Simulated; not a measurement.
C7H5F3O2OsP, that is [OsCp(CO)2(PF3)]+ with one electron more. Total charge 0; doublet. Geometry PBE-D4/def2-SVP, that of the charge +1 singlet; atoms count from 1.

```csv
atom,x (Å),y (Å),z (Å)
Os1,-0.139,-0.199,-0.430
C2,0.336,-0.099,1.813
C3,-0.902,-0.800,1.649
C4,-1.858,0.093,1.045
C5,-1.205,1.369,0.865
C6,0.143,1.255,1.327
H7,1.252,-0.500,2.265
H8,-1.089,-1.845,1.930
H9,-2.909,-0.134,0.825
H10,-1.665,2.274,0.446
H11,0.888,2.061,1.346
C12,-0.842,0.505,-2.074
O13,-1.316,0.968,-3.016
C14,-0.280,-1.987,-1.118
O15,-0.400,-3.078,-1.468
P16,1.978,-0.023,-1.190
F17,2.506,1.438,-1.511
F18,2.391,-0.787,-2.514
F19,3.111,-0.510,-0.190
```

In the def2 sets Os takes a core potential; there is no spin–orbit coupling.

Q: Estimate the Mulliken populations from the PBE0/def2-SVP orbitals of the program.

A: 
```
atom  charge (e)  spin (α − β)  d electrons
 Os1       -0.20          0.47         7.17
  C2       -0.03          0.05            –
  C3       -0.04          0.06            –
  C4       -0.07          0.03            –
  C5       -0.03          0.01            –
  C6       -0.05          0.13            –
  H7        0.07          0.00            –
  H8        0.07          0.00            –
  H9        0.07          0.00            –
 H10        0.07          0.00            –
 H11        0.06          0.00            –
 C12        0.09          0.01            –
 O13       -0.10         -0.01            –
 C14        0.08          0.04            –
 O15       -0.10          0.00            –
 P16        1.01          0.19            –
 F17       -0.30          0.02            –
 F18       -0.30          0.00            –
 F19       -0.30          0.02            –
```
Mulliken values depend strongly on the basis.

Q: Where does the spin sit?

A: Summed by element: Os 0.47, C 0.32, H -0.01, O -0.01, P 0.19, F 0.04, of 1 unpaired in all. Largest on single atoms: Os1 0.47, P16 0.19, C6 0.13.

Q: And the Mayer bond orders between heavy atoms (over 0.3)?

A: Os1–C2 0.32 (2.30 Å); Os1–C3 0.31 (2.29 Å); Os1–C5 0.34 (2.30 Å); Os1–C12 1.03 (1.92 Å); Os1–C14 1.02 (1.92 Å); Os1–P16 0.78 (2.26 Å); C2–C3 1.08 (1.43 Å); C2–C6 1.22 (1.45 Å); C3–C4 1.23 (1.44 Å); C4–C5 1.19 (1.44 Å); C5–C6 1.10 (1.43 Å); C12–O13 2.33 (1.15 Å); C14–O15 2.33 (1.15 Å); P16–F17 0.97 (1.59 Å); P16–F18 0.98 (1.58 Å); P16–F19 0.96 (1.59 Å).
